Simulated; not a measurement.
Species: the astatine ion At2+. Configuration: [Hg] 6p3 (the NIST ground configuration). Method: scalar-relativistic Kohn-Sham, PBE, spin-polarised, spherical densities, finite nucleus; open shells are filled with parallel spins first (spin-orbit coupling, left out, can overturn this in heavy ions); Fermi nuclear charge, rms radius 5.5391 fm; computed with a radial shooting solver on a logarithmic mesh with Libxc functionals. Some entries of the table are withheld. Estimate them.

orbital,occ.,eigenvalue (hartree),<r^2> (bohr^2)
1s up,1,-3523.392,0.0003253
1s down,1,-3523.390,0.0003253
2s up,1,-639.3965,0.004911
2s down,1,-639.3955,0.004911
2p up,3,-544.1515,0.004236
2p down,3,-544.1498,0.004236
3s up,1,-156.5428,0.03151
3s down,1,-156.5414,0.03151
3p up,3,-129.5055,0.03294
3p down,3,-129.5038,0.03294
3d up,5,-103.1268,0.02731
3d down,5,-103.1253,0.02731
4s up,1,-37.40531,0.1489
4s down,1,-37.40289,0.1489
4p up,3,-28.54627,0.1713
4p down,3,-28.54368,0.1713
4d up,5,-18.66300,0.1903
4d down,5,-18.66009,0.1903
4f up,7,-7.85116,0.2071
4f down,7,-7.84789,0.2070
5s up,1,-7.55003,0.6960
5s down,1,-7.54295,0.6959
5p up,3,-4.99521,0.9012
5p down,3,-4.98807,0.8990
5d up,5,-2.15826,1.444
5d down,5,-2.14164,1.417
6s up,1,-1.39783,(1)
6s down,1,-1.32136,(2)
6p up,3,-0.88261,6.158
6p down,0,-0.79562,6.265

Answer. 
(1) 6s up <r^2> (bohr^2): 4.003
(2) 6s down <r^2> (bohr^2): 3.940

Time and hardware: the calculation behind this needed 0.3 s of wall time on one thread (processor not recorded).
